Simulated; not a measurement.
A structure relaxed at PBE-D4/def2-SVP, charge 0, singlet:

```xyz
31

Zr   -1.3489   -0.0879    1.1754
Br   -3.7879    0.6356    0.8989
Br   -1.3467   -0.9711    3.5771
O    -0.8913    0.7335   -0.7867
C    -0.3671    1.8213   -1.2136
C    -0.2731    1.9695   -2.7094
C     0.0895    2.8544   -0.3571
C    -0.0328    2.7994    1.0419
C     0.4216    3.9326    1.9175
O    -0.5471    1.7869    1.6602
H     0.2723    2.8796   -3.0185
H     0.2172    1.0726   -3.1386
H    -1.2997    2.0005   -3.1308
H     0.5304    3.7524   -0.8085
H     0.8441    4.7753    1.3417
H     1.1768    3.5575    2.6385
H    -0.4377    4.2893    2.5221
O    -1.5818   -1.9255    0.1948
C    -0.8270   -2.8552   -0.2929
C    -1.5476   -4.0057   -0.9366
C     0.5760   -2.8106   -0.2232
C     1.2849   -1.7609    0.4132
C     2.7864   -1.8059    0.5194
O     0.7124   -0.7445    0.9417
H    -0.8596   -4.7764   -1.3280
H    -2.2344   -4.4628   -0.1946
H    -2.1859   -3.6231   -1.7594
H     1.1476   -3.6427   -0.6540
H     3.2328   -2.6471   -0.0413
H     3.0665   -1.8945    1.5902
H     3.2104   -0.8464    0.1608
```

Q: Give its formula and point group.

A: C10H14Br2O4Zr. Point group C2 (tolerance 0.1 Å).

Q: Summarise the bond lengths by kind (pairs closer than 1.2 times the sum of covalent radii, bridged metal pairs left out).

A: 8 × C–C 1.41 to 1.51 Å; 4 × C–O 1.28 to 1.29 Å; 4 × O–Zr 2.10 to 2.18 Å; 2 × Br–Zr 2.56 Å; 14 × C–H 1.10 to 1.11 Å. The metal has 6 neighbours: Br 2.56 Å, Br 2.56 Å, O 2.18 Å, O 2.10 Å, O 2.10 Å, O 2.18 Å.

In the def2 sets Zr takes a core potential; there is no spin–orbit coupling.

The PBE-D4/def2-SVP relaxation behind this (31 atoms in its input) took 84 s of wall time on one NVIDIA H100 GPU, with 2 threads of AMD EPYC 7R13. Command: `dft run in.yaml --threads 2 --pin off --events-out ev --progress --plain --max-ram 32768MiB --backend cuda --devices 0, --max-vram 18GiB`. The host and GPU were shared, and the program was a development build.
